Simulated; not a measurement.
Reactions of `N[SiH2][SiH2][SiH3]`.

Computed with an electronic-structure code on PBE0-D4/def2-TZVP structures; ΔE is electronic, products minus reactants. CBS: MP2 limit from def2 TZ/QZ plus the TZ coupled-cluster correction, frozen cores. This one scheme is used for every species. For Ge outer-core shells are correlated without core-valence functions, which leaves a few kJ/mol of doubt a bond. Scalar relativity is left out up to krypton. One conformer a species, not always the lowest.

Order these by ΔE at CCSD(T)/CBS, lowest first. (An estimate is asked.)
A. `N[SiH2][SiH2][SiH3]` + `B[SiH2]N` → `B[SiH2]N[SiH3]` + `N[SiH2][SiH3]`
B. `N[SiH2][SiH2][SiH3]` + `N[SiH2]S` → `N[SiH2]S[SiH2]N` + `[SiH3][SiH3]`
C. `N[SiH2][SiH2][SiH3]` + H–F → `N[SiH2][SiH2]F` + SiH₄
D. `N[SiH2][SiH2][SiH3]` + `[SiH3][GeH2][SiH3]` → `[SiH3][SiH2][SiH2][SiH2][GeH2][SiH3]` + NH₃
E. `N[SiH2][SiH2][SiH3]` + `O[SiH2]O` → `O[SiH2]O[SiH2][SiH3]` + `N[SiH3]`
F. `N[SiH2][SiH2][SiH3]` + `N[SiH](N)F` → `N[SiH2]N[SiH](N)F` + `[SiH3][SiH3]`
G. `N[SiH2][SiH2][SiH3]` + `C[SiH2]O` → `C[SiH2]O[SiH2]N` + `[SiH3][SiH3]`

G (-1.35 eV), C (-1.13 eV), E (-0.95 eV), B (-0.85 eV), F (-0.76 eV), A (-0.48 eV), D (+0.15 eV).

Largest T1 diagnostic: 0.013, for `[SiH3][SiH2][SiH2][SiH2][GeH2][SiH3]`.

Wall-clock times of runs on species here: PBE0-D4/def2-TZVP vibrational analysis (13 runs), 1.2 s to 2.7 min each. They ran on 2 to 4 threads of various AMD EPYC and Arm Neoverse processors (where recorded). Some shared hosts; development build.
